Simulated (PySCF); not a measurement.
Screening by computed properties: pick the candidate that meets the target.

Species are written as SMILES; each is one conformer at its optimised geometry, gas phase, non-relativistic unless stated; the electronic structure was computed with PySCF and density fitting.

The conformers computed, where there is a choice (atom-mapped SMILES and torsion angles):
- `[CH2:1]=[C:2]([CH2:3][CH3:4])[Si:5]([CH3:6])([CH3:7])[CH3:8]`: C1–C2–C3–C4 -109°, C1–C2–Si5–C6 83°
- `[CH3:1][O:2]/[CH:3]=[C:4](\[O:5][CH:6]=[O:7])[C:8](=[O:9])[SiH3:10]`: C1–O2–C3–C4 -174°, C3–C4–O5–C6 53°, C4–O5–C6–O7 2°, C3–C4–C8–O9 3°
- `[O:1]=[C:2]([OH:3])[CH2:4][SiH2:5][C@H:6]1[O:7][CH2:8][C:9]1=[O:10]`: O1–C2–C4–Si5 -94°, C2–C4–Si5–C6 -177°, C4–Si5–C6–O7 63°, H–O3–C2–O1 -1°
- `[F:1][C@H:2]([SiH2:3][CH2:4][Cl:5])[SiH2:6][C:7]([F:8])([F:9])[F:10]`: F1–C2–Si3–C4 178°, C2–Si3–C4–Cl5 -173°, F1–C2–Si6–C7 -172°, C2–Si6–C7–F8 -93°
- `[CH3:1][C:2](=[O:3])[O:4][SiH2:5][O:6][C:7]([CH3:8])=[C:9]=[O:10]`: C1–C2–O4–Si5 179°, C2–O4–Si5–O6 -179°, O4–Si5–O6–C7 180°, Si5–O6–C7–C8 -10°
- `[CH3:1][O:2][SiH:3]([C:4]#[C:5][C:6](=[O:7])[OH:8])[O:9][CH3:10]`: C1–O2–Si3–C4 -60°, O2–Si3–O9–C10 175°, H–O8–C6–C5 180°

(1) Wanted: dipole moment above 2 D (PBE0/pcSseg-1) and smallest rotational constant below 0.5 GHz (GFN2-xTB), at GFN2-xTB geometries. Which candidate meets both?
A. `F[C@H]([SiH2]CCl)[SiH2]C(F)(F)F`
B. `C=C(CC)[Si](C)(C)C`
C. `CO/C=C(\OC=O)C(=O)[SiH3]`
D. `O=C(O)C[SiH2][C@H]1OCC1=O`

(2) Wanted: HOMO–LUMO gap above 7 eV (PBE0/pcSseg-1) and HOMO energy below -8 eV (PBE0/pcSseg-1), at GFN2-xTB geometries. Which candidate meets both?
A. `F[C@H]([SiH2]CCl)[SiH2]C(F)(F)F`
B. `CC(=O)O[SiH2]OC(C)=C=O`
C. `C=C(CC)[Si](C)(C)C`
D. `CO/C=C(\OC=O)C(=O)[SiH3]`
E. `CO[SiH](C#CC(=O)O)OC`
F. `[SiH2]([C@H]1OCC1=O)CC(=O)O`

## Answers

(1) D. Computed values:
```csv
species,dipole moment,smallest rotational constant
C=C(CC)[Si](C)(C)C,0.28 D,1.055 GHz
F[C@H]([SiH2]CCl)[SiH2]C(F)(F)F,1.80 D,0.362 GHz
O=C(O)C[SiH2][C@H]1OCC1=O,2.18 D,0.480 GHz
CO/C=C(\OC=O)C(=O)[SiH3],2.84 D,0.574 GHz
```

(2) A. Computed values:
| species | HOMO–LUMO gap | HOMO energy |
| --- | --- | --- |
| CC(=O)O[SiH2]OC(C)=C=O | 4.72 eV | -6.19 eV |
| CO/C=C(\OC=O)C(=O)[SiH3] | 5.14 eV | -6.97 eV |
| [SiH2]([C@H]1OCC1=O)CC(=O)O | 6.38 eV | -7.56 eV |
| CO[SiH](C#CC(=O)O)OC | 6.60 eV | -8.33 eV |
| C=C(CC)[Si](C)(C)C | 7.34 eV | -7.26 eV |
| F[C@H]([SiH2]CCl)[SiH2]C(F)(F)F | 7.55 eV | -8.18 eV |

Time and hardware: 6 timed runs behind this (PBE0/pcSseg-1 NMR shielding; inputs of 17 to 24 atoms) took 42 s to 1.8 min of wall time each (median 70 s), on one thread of Arm Neoverse N1 or Arm Neoverse V2. The hosts were shared with other jobs.
